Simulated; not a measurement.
Consider the redistribution: `[OH][Zn][SiH3]` + `C=C=C([SiH3])CCl` → `[OH][Zn][CH2]Cl` + `C=C=C([SiH3])[SiH3]`.

Isolated molecules relaxed with PBE0-D4/def2-TZVP; ΔE leaves out vibrations. CBS: MP2 limit from def2 TZ/QZ plus the TZ coupled-cluster correction, frozen cores. Functionals use def2-TZVPP. Scalar relativity is left out up to krypton. One conformer a species, not always the lowest.

| level | ΔE (eV) |
| --- | --- |
| r2SCAN-D4 | 0.04 |
| B2PLYP | 0.00 |
| HF/def2-TZVPP | 0.00 |
| CCSD(T)/def2-TZVPP | 0.00 |

Q: What does CCSD(T)/CBS give? (Estimate.)

A: the program gave: +0.01 eV. The listed levels differ from it by 0.03, -0.01, -0.01, -0.01 eV.

Largest T1 diagnostic among the species: 0.016.

Wall times of runs on species here: PBE0-D4/def2-TZVP vibrational analysis (3 runs), 2.5 to 3.4 min each. They ran on 2 to 4 threads of AMD EPYC 7R43 or Arm Neoverse V2. Shared hosts; development build.
